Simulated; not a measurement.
CH$_{6}$OSeSi, SMILES `C[Se][SiH2]O`. The species carries charge 0 and has multiplicity 1. The geometry is a stationary point of PBE0-D4/def2-TZVP. It is one conformer, not always the lowest.

```xyz
10

C     1.727    0.263   -0.406
Se    0.701   -1.400   -0.542
Si   -1.298   -0.513   -0.007
O    -1.261    0.105    1.521
H     1.647    0.663    0.602
H     1.372    0.985   -1.139
H     2.763    0.006   -0.619
H    -2.267   -1.631   -0.130
H    -1.659    0.591   -0.941
H    -1.724    0.933    1.660
```

(1) What is the dipole moment at PBE/def2-TZVPP? (Estimate.)

(2) And with r2SCAN, B3LYP, ωB97M-V? (Estimate.)

(3) Give the Mulliken charges with PBE, ωB97M-V, B3LYP in def2-TZVPP. (Best estimate.)

Answers

(1) The program gave: 2.26 D, with components (-0.17, 2.25, 0.02) D in this frame, pointing from negative to positive charge.

(2) Computed: r2SCAN 2.39 D, B3LYP 2.31 D, ωB97M-V 2.35 D.

(3) The program gave:
```csv
atom,PBE,ωB97M-V,B3LYP
C1,-0.36,-0.44,-0.38
Se2,-0.09,-0.09,-0.10
Si3,0.35,0.34,0.44
O4,-0.34,-0.37,-0.39
H5,0.14,0.16,0.14
H6,0.14,0.15,0.14
H7,0.13,0.15,0.13
H8,-0.07,-0.04,-0.08
H9,-0.08,-0.04,-0.09
H10,0.19,0.18,0.19
```

B3LYP here is the variant with VWN-RPA as its local correlation; programs differ in this.

Wall times of runs on this molecule (10 atoms): PBE0-D4/def2-TZVPP single point, 2.5 s; wB97M-V/def2-TZVPP single point, 9.5 s; PBE0-D4/def2-TZVP relaxation, 55 s. They ran on 4 threads of Arm Neoverse V2. The hosts were shared with other jobs. The program was a development build.
